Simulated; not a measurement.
CH6FNSi (`NC[SiH2]F`). The species carries charge 0 and has multiplicity 1.

```xyz
10

N    -1.374    0.290   -0.416
C    -0.243    0.487    0.490
Si    1.155   -0.505   -0.258
F     2.395   -0.590    0.758
H    -1.763   -0.638   -0.315
H    -2.118    0.952   -0.240
H     0.046    1.542    0.469
H    -0.430    0.233    1.543
H     0.694   -1.894   -0.521
H     1.638    0.122   -1.510
```

Task: List the harmonic frequencies (cm⁻¹, unscaled) at PBE0-D4/def2-TZVP. (An estimate is asked.)

Result: The calculation gave: 105, 127, 261, 303, 517, 711, 728, 785, 857, 891, 915, 964, 1077, 1087, 1256, 1345, 1468, 1660, 2222, 2251, 2996, 3086, 3535, 3618.

Task: Is this a minimum?

Result: Yes, all 24 modes are real.

Task: Give the ideal-gas thermochemistry at 298.15 K and 1 bar (rigid rotor, harmonic oscillator; point group C1, symmetry number 1).

Result: Zero-point energy 196.0 kJ/mol; H(298) − E = 214.0 kJ/mol; entropy 317.3 J/(mol·K), of which translation 163.4, rotation 105.5, vibration 48.4; G(298) − E = 119.4 kJ/mol.

Wall-clock times of runs on this molecule (10 atoms): PBE0-D4/def2-TZVP relaxation, 45 s; PBE0-D4/def2-TZVP vibrational analysis, 2.5 min. They ran on 2 threads of Arm Neoverse V1. The hosts were shared with other jobs. The program was a development build.
